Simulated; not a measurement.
Isolated molecules relaxed with PBE0-D4/def2-TZVP; ΔE leaves out vibrations. CCSD(T)/CBS adds triple-zeta CCSD(T) − MP2 to the extrapolated MP2 energy (def2 sets, frozen cores). Functionals use def2-TZVPP. For Ge outer-core shells are correlated without core-valence functions, which leaves a few kJ/mol of doubt a bond. Scalar relativity is left out up to krypton. Each species was taken in one conformer, which may not be the lowest.

`OC(F)[O][GeH3]` + `CCSC` → `C[S][GeH3]` + `CCOC(O)F`  (formal exchange of groups at a Ge–O bond)

`OC(F)[O][GeH3]`:

```xyz
10

O     0.363   -1.269    0.755
C     0.542    0.064    1.074
F     1.817    0.427    0.650
O    -0.392    0.809    0.472
Ge   -0.892    0.414   -1.226
H     1.139   -1.763    1.037
H     0.529    0.248    2.155
H     0.345    0.089   -2.069
H    -1.893   -0.744   -1.190
H    -1.558    1.724   -1.657
```

`CCSC`:

Cartesian coordinates in Å:
```
C -0.752 0.142 -1.326
C -0.255 -0.980 -0.436
S -0.395 -0.662 1.335
C 0.834 0.633 1.538
H -0.166 1.054 -1.187
H -0.674 -0.141 -2.380
H -1.795 0.376 -1.108
H 0.785 -1.234 -0.662
H -0.844 -1.886 -0.596
H 1.817 0.296 1.203
H 0.557 1.548 1.013
H 0.887 0.852 2.605
```

`C[S][GeH3]`:

```xyz
9

C     0.858   -0.451    1.213
S    -0.831   -0.824    0.669
Ge   -0.891    0.406   -1.168
H     1.593   -0.772    0.474
H     1.021   -1.010    2.134
H     0.982    0.612    1.422
H    -2.283    0.209   -1.782
H     0.206   -0.056   -2.145
H    -0.655    1.886   -0.817
```

`CCOC(O)F`:

Z-matrix (Å, degrees):
```
C
C 1 1.513
H 1 1.090 2 111.6
H 1 1.093 2 109.6 3 120.1
H 1 1.092 2 110.4 3 -120.9
O 2 1.422 1 113.6 3 65.2
H 2 1.092 1 110.4 3 -177.3
H 2 1.098 1 110.7 3 -58.3
C 6 1.371 2 115.5 1 -84.3
O 9 1.370 6 114.1 2 82.1
F 9 1.364 6 105.2 2 -157.7
H 9 1.096 6 112.4 2 -39.9
H 10 0.965 9 107.6 6 49.5
```

```
         species  PBE energy (Eh)
`OC(F)[O][GeH3]`      -2367.93085
          `CCSC`       -517.03784
    `C[S][GeH3]`      -2516.39547
      `CCOC(O)F`       -368.56702
```

(1) Work out ΔE.

Largest T1 diagnostic among the species: 0.012.

Answers

(1) ΔE = (-2516.39547) + (-368.56702) − (-2367.93085) − (-517.03784) = 0.00620 Eh = +16.3 kJ/mol. CCSD(T)/CBS gives +24.9 kJ/mol.

In def2-TZVPP, CCSD(T) changes the Hartree–Fock value by +4.0 kJ/mol (the triples alone add +0.5 kJ/mol) and MP2 changes it by +10.0 kJ/mol.

Wall times of runs on species here (9 to 13 atoms): PBE0-D4/def2-TZVPP single point (4 runs), 1.4 to 6 s each on 2 to 4 threads, plus one NVIDIA H100 GPU for one of the runs; PBE0-D4/def2-TZVP relaxation (4 runs), 6 to 36 s each on 2 to 4 threads, plus one NVIDIA H100 GPU for one of the runs; CCSD(T)/def2-TZVPP single point (4 runs), 3.7 s to 4.3 min each on 2 to 4 threads, plus one NVIDIA H100 GPU for one of the runs; PBE0-D4/def2-TZVP vibrational analysis (2 runs), 69 s to 2.1 min each on 2 to 4 threads. They ran on various AMD EPYC, Arm Neoverse and Intel Xeon processors (where recorded). Some hosts and some GPUs were shared, and the program was a development build.
